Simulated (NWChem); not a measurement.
```tsv
	SMILES	formula	geometry optimised at
A	[OH][AlH][CH3]	CH5AlO	PBE0/def2-SVP
B	[CH3][Al]([OH])[Cl]	CH4AlClO	PBE0/def2-SVP
C	[CH3][Al]([OH])[I]	CH4AlIO	PBE0/def2-SVP
D	[CH3][Al]([OH])[Br]	CH4AlBrO	PBE0/def2-SVP
```

**Question.** Rank by static isotropic polarisability, lowest first, as NWChem gives it at B3LYP/def2-SVPD; def2 core potentials past Kr. Flexible species stand in one conformer each, which need not be the lowest.

**Answer.** A (45.2 bohr³), B (55.5 bohr³), D (64.0 bohr³), C (79.0 bohr³)
